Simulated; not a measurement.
In(NMe2Et)H3 (C4H14InN). Charge 0, multiplicity 3. Geometry r2SCAN-D4/def2-SVP, that of the neutral singlet; atoms count from 1.

```xyz
20

In    1.3249   -0.3538    1.8119
N    -0.3908    0.1314    0.1910
C    -1.6660   -0.1980    0.8409
C    -0.3431    1.5654   -0.1181
C    -0.2367   -0.7055   -1.0208
C     1.0715   -0.5150   -1.7663
H    -2.5199    0.0057    0.1648
H    -1.7799    0.3973    1.7572
H    -1.6760   -1.2634    1.1144
H     0.6400    1.8366   -0.5242
H    -1.1298    1.8442   -0.8478
H    -0.4993    2.1388    0.8072
H    -0.3228   -1.7525   -0.6877
H    -1.0961   -0.5074   -1.6972
H     1.1281   -1.2496   -2.5836
H     1.9382   -0.6754   -1.1068
H     1.1603    0.4849   -2.2173
H     0.4608    0.3383    3.1592
H     2.6429    0.5612    1.1332
H     1.2936   -2.0830    1.5899
```

In the def2 sets In takes a core potential; there is no spin–orbit coupling. At PBE0-D4/def2-TZVP a singlet of charge 0 lies 5.75 eV below the triplet at the same geometry.

Problem. Estimate the Mulliken populations from the PBE0/def2-TZVP orbitals of the program.

Solution. 
```
atom  charge (e)  spin (α − β)
 In1       -0.38          1.20
  N2       -0.09         -0.04
  C3       -0.30         -0.02
  C4       -0.28         -0.04
  C5       -0.09         -0.02
  C6       -0.40         -0.01
  H7        0.13          0.00
  H8        0.14          0.02
  H9        0.15          0.01
 H10        0.12          0.03
 H11        0.13          0.00
 H12        0.15          0.01
 H13        0.12          0.02
 H14        0.11          0.00
 H15        0.14          0.01
 H16        0.14          0.00
 H17        0.14          0.00
 H18       -0.03          0.19
 H19        0.15          0.58
 H20       -0.07          0.05
```
Mulliken values depend strongly on the basis.

Problem. Where does the spin sit?

Solution. Summed by element: In 1.20, N -0.04, C -0.09, H 0.93, of 2 unpaired in all. Largest on single atoms: In1 1.20, H19 0.58, H18 0.19.

Problem. And the Mayer bond orders between heavy atoms (over 0.3)?

Solution. N2–C3 0.97 (1.47 Å); N2–C4 0.96 (1.47 Å); N2–C5 0.94 (1.48 Å); C5–C6 1.00 (1.52 Å).
